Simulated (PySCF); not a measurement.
C2H4N, doublet (typed; the unrestricted solution is spin-contaminated), at a GFN2-xTB geometry.

PySCF was given this input:
```python
from pyscf import gto, scf

mol = gto.Mole()
mol.atom = '''
    C     1.136327   -0.224599   -0.249004
    N     0.010674    0.383159   -0.097888
    C    -1.143086   -0.018036    0.310992
    H     1.225606   -1.300135   -0.368214
    H     2.025505    0.375422   -0.338318
    H    -1.998418    0.596918    0.089907
    H    -1.286853   -0.898503    0.929916
'''
mol.basis = '6-31g*'
mol.charge = 0
mol.spin = 1
mol.verbose = 4
mol.build()

mf = scf.UHF(mol)
mf.kernel()
```

Q: What dipole moment does HF/6-31G* (PySCF) give?

A: 1.33 D

Q: What <S^2> does HF/6-31G* give?

A: 0.949

Q: Give the HOMO energy at the level HF/6-31G*.

A: -8.64 eV

These values belong to the state on which the SCF converged, which isn't shown to be the lowest.
